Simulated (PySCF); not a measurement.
Order these species by their calculated properties.

Each SMILES stands for a single optimised conformer of the isolated species, non-relativistic unless stated. Electronic properties by PySCF.

The conformers computed, where there is a choice (atom-mapped SMILES and torsion angles):
- `[F:1][C:2]([F:3])([F:4])[C:5]1=[C:6]([Cl:7])[O:8][CH:9][CH2:10]1`: F1–C2–C5–C6 121°
- `[O:1]=[CH:2][C:3]#[C:4][SiH:5][NH:6][CH2:7][SiH3:8]`: C4–Si5–N6–C7 9°, Si5–N6–C7–Si8 -98°
- `[CH3:1]/[N:2]=[CH:3]\[C:4]1[CH2:5][CH2:6]1`: N2–C3–C4–C5 -2°
- `[CH2:1]=[N:2][CH2:3][C:4]1[CH2:5][CH2:6]1`: C1–N2–C3–C4 94°, N2–C3–C4–C5 49°
- `[CH3:1][C:2]#[C:3][C@H:4]([CH3:5])[NH:6]`: H–N6–C4–C3 -12°
- `[O:1]=[CH:2][C:3]#[C:4][SiH2:5][NH:6][CH:7][SiH3:8]`: C4–Si5–N6–C7 180°, Si5–N6–C7–Si8 179°
- `[O:1]=[CH:2][C:3]#[C:4][SiH2:5][NH:6][CH2:7][SiH2:8]`: C4–Si5–N6–C7 -68°, Si5–N6–C7–Si8 -143°
- `[CH3:1][CH:2][C@H:3]([CH3:4])[C:5]#[N:6]`: C1–C2–C3–C4 -154°
- `[CH2:1][C:2]#[C:3][C@H:4]([CH3:5])[NH2:6]`: H–N6–C4–C3 58°, H–N6–C4–C3 178°
- `[CH3:1][CH2:2][N:3]1[CH:4]=[C:5][CH2:6]1`: C1–C2–N3–C4 -175°

(1) Rank by smallest rotational constant, lowest first (GFN2-xTB).
A. `CC#C[C@H](C)[NH]` [radical]
B. `C=NC[C]1CC1` [radical]
C. `O=CC#C[SiH]NC[SiH3]` [radical]
D. `[CH]([SiH3])N[SiH2]C#CC=O` [radical]
E. `C/N=C\[C]1CC1` [radical]
F. `FC(F)(F)C1=C(Cl)O[CH]C1` [radical]

(2) By how much do the two ends of that ranking differ?

(3) Rank by isotropic g value, lowest first (unrestricted B3LYP/pcH-1, mean-field spin–orbit at GFN2-xTB geometries).
A. `[CH2]C#C[C@H](C)N` [radical]
B. `C[CH][C@H](C)C#N` [radical]
C. `O=CC#C[SiH2]NC[SiH2]` [radical]
D. `C/N=C\[C]1CC1` [radical]
E. `FC(C1C[CH]OC=1Cl)(F)F` [radical]
F. `CCN1C=[C]C1` [radical]

Results:

(1) D (0.392 GHz), C (0.509 GHz), F (0.692 GHz), A (1.532 GHz), E (1.910 GHz), B (2.340 GHz).

(2) By 1.948 GHz, between `C=NC[C]1CC1` [doublet state] and `O=CC#C[SiH2]N[CH][SiH3]` [doublet state].

(3) F (2.00216), B (2.00261), A (2.00273), E (2.00291), C (2.00307), D (2.00359).

Cost: 10 timed runs behind this (inputs of 13 to 16 atoms) needed 32 s to 2.2 min of wall time each (median 52 s), on one thread of various AMD EPYC and Arm Neoverse processors. The hosts were shared with other jobs, which can slow a run.
